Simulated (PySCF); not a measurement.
# Frontier orbitals and the lowest excitations

Species: C₆H₆N₂.
Atom-mapped SMILES: `[CH:1]#[C:2][CH2:3][n:4]1[cH:5][cH:6][n:7][cH:8]1` (hydrogens: H9 on C1; H10, H11 on C3; H12 on C5; H13 on C6; H14 on C8)

Structure used (GFN2-xTB), in Å, numbered top down from 1:
```
atom  x, y, z in Å
C1     2.5932    1.1829   -0.8240
C2     1.9512    0.2950   -0.3445
C3     1.1129   -0.7510    0.2210
N4    -0.2838   -0.4033    0.1309
C5    -1.0026    0.3197    1.0410
C6    -2.2545    0.4464    0.5140
N7    -2.3156   -0.1730   -0.6935
C8    -1.1261   -0.6638   -0.8968
H9     3.1792    1.9477   -1.2389
H10    1.2816   -1.6863   -0.3249
H11    1.3799   -0.9007    1.2736
H12   -0.5742    0.6646    1.9599
H13   -3.1121    0.9384    0.9261
H14   -0.8298   -1.2171   -1.7661
```

Method used: TDDFT B3LYP/def2-SVPD, vertical, gas phase, core orbitals frozen in the response (PySCF 2.14.0, density-fitted response routines).

Kohn–Sham orbitals with the atoms that hold most of them (Löwdin shares over 4%, at most four atoms; ? is withheld):

```
orbital  ε (eV)                            atoms
 LUMO+2    0.31  C1 26%, C2 23%, C3 12%, H10 11%
 LUMO+1    0.28  C1 21%, C2 19%, C3 12%, H11 11%
   LUMO       ?   C1 14%, C2 13%, C3 12%, C8 10%
   HOMO   -6.52                                ?
 HOMO-1   -7.41                                ?
 HOMO-2   -7.77    N7 30%, N4 27%, C6 11%, C2 7%
 HOMO-3   -8.20     C1 42%, C2 40%, C3 7%, H9 4%
```

**Question.** Give the leading atoms of the HOMO.

**Answer.** C5 (bonded to C, N and H) 29%; C6 (bonded to C, N and H) 24%; C8 (bonded to 2 N and H) 21%; N4 (bonded to 3 C) 10%. By element: carbon 74% or more, nitrogen 10% or more.

**Question.** Which atoms hold the HOMO-1, and with what shares?

**Answer.** N7 (bonded to 2 C) 66%; C6 (bonded to C, N and H) 10%; C8 (bonded to 2 N and H) 9%. By element: nitrogen 66% or more, carbon 20% or more.

**Question.** What is the LUMO energy, and the HOMO–LUMO gap?

**Answer.** ε(LUMO) = -0.18 eV; the gap is 6.33 eV (0.2328 hartree).

**Question.** How does S1 compare with the orbital gap of 6.33 eV?

**Answer.** S1 is at 5.62 eV (f = 0.020), 0.71 eV below the gap, made of HOMO→LUMO (90%). Without the coupling terms of the response equations the lowest excitation would equal the gap.

**Question.** One configuration dominates each of S1 and S4. Which, and how do the shares of the two leading atoms of either orbital change from the occupied to the empty one?

**Answer.** 
- S1 (5.62 eV, f 0.020), HOMO→LUMO (90%): C5 29% → at most 10%, C6 24% → at most 10%, C1 at most 10% → 14%, C2 at most 10% → 13%
- S4 (6.15 eV, f 0.0032), HOMO-1→LUMO (74%): N7 66% → at most 10%, C6 10% → at most 10%, C1 at most 4% → 14%, C2 at most 4% → 13%

One conformer stands for the species.

The TDDFT B3LYP/def2-SVPD run behind this (14 atoms in its input) took 62 s (wall time) on one thread of Arm Neoverse N1, with a peak memory of 0.84 GiB. The host was shared with other jobs.
